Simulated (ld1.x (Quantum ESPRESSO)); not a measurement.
Pseudopotential generation for Sb (Z = 51): PAW, BLYP, non-relativistic.

The input file (ld1.x (Quantum ESPRESSO) 7.5):

```
&input
   title='Sb', zed=51., rel=0, dft='BLYP', iswitch=3,
   config='[Kr] 4d10 5s2 5p2',
   nld=2, rlderiv=2.00, eminld=-3.0, emaxld=5.0, deld=0.02
 /
 &inputp
   pseudotype=3, lpaw=.true., tm=.true., lloc=-1, rcloc=1.55,
   nlcc=.true.,
   which_augfun='PSQ', rmatch_augfun=0.95,
   file_pseudopw='Sb.UPF', file_wfcaegen='ae.wfc', file_wfcncgen='nc.wfc', file_beta='beta', file_chi='chi', file_wfcusgen='us.wfc'
 /
4
5S  1  0   2.00   0.00  1.15  1.55  0.0
5S  1  0   0.00   1.15  1.15  1.55  0.0
5P  2  1   2.00   0.00  1.55  1.85  0.0
5P  2  1   0.00   1.35  1.55  1.85  0.0
 &test
   configts(1)='5s2 5p2'
 /
```

Command:

```bash
ld1.x < Sb.in > Sb.out
```

The program printed (shortened: banner, matrices, multipoles, cross overlaps and the repeated all-electron block are left out):

```
[... start of the log left out ...]
     s(3D/3D) =  1.000000  <r> =   0.3056  <r2> =    0.1106  r(max) =   0.2449
     s(4D/4D) =  1.000000  <r> =   1.0206  <r2> =    1.2285  r(max) =   0.8442
     s(5S/5S) =  1.000000  <r> =   2.2395  <r2> =    5.6726  r(max) =   1.9507
     s(5P/5P) =  1.000000  <r> =   2.7003  <r2> =    8.3304  r(max) =   2.2664

     ------------------------ End of All-electron run ------------------------

     --------------------- Generating PAW atomic setup --------------------

      Generating local potential from pseudized AE potential:
      Matching radius rcloc =   1.5500

      Local pseudo, rcloc= 1.558 Estimated cut-off energy=    10.04 Ry

      Computing core charge for nlcc:

       r > 1.64 : true rho core
       r < 1.64 : rho core = a sin(br)/r    a=   4.55  b=   1.66

      Integrated core pseudo-charge :   5.73
      Wfc-us  5S rcutus= 1.558  Estimated cut-off energy=    48.66 Ry
      Wfc-us  5S rcutus= 1.558  Estimated cut-off energy=    18.85 Ry
      Wfc-us  5P rcutus= 1.856  Estimated cut-off energy=    20.57 Ry
      Wfc-us  5P rcutus= 1.856  Estimated cut-off energy=    23.50 Ry

     Required augmentation: PSQ   radius:    0.950000

     Q pseudized with Bessel functions
     Expected ecutrho=     396.7995 due to l1=  1   l2=  1

 %%%%%%%%%%%%%%%%%%%%%%%%%%%%%%%%%%%%%%%%%%%%%%%%%%%%%%%%%%%%%%%%%%%%%%%%%%%%%%
     Error in routine new_paw_hamiltonian (1):
     negative rho
 %%%%%%%%%%%%%%%%%%%%%%%%%%%%%%%%%%%%%%%%%%%%%%%%%%%%%%%%%%%%%%%%%%%%%%%%%%%%%%

     stopping ...
```

The run stopped because the spherical valence density built from the smooth waves and the augmentation charge turned negative at some radius.

The run took about 0.15 s on one core of a shared server CPU.
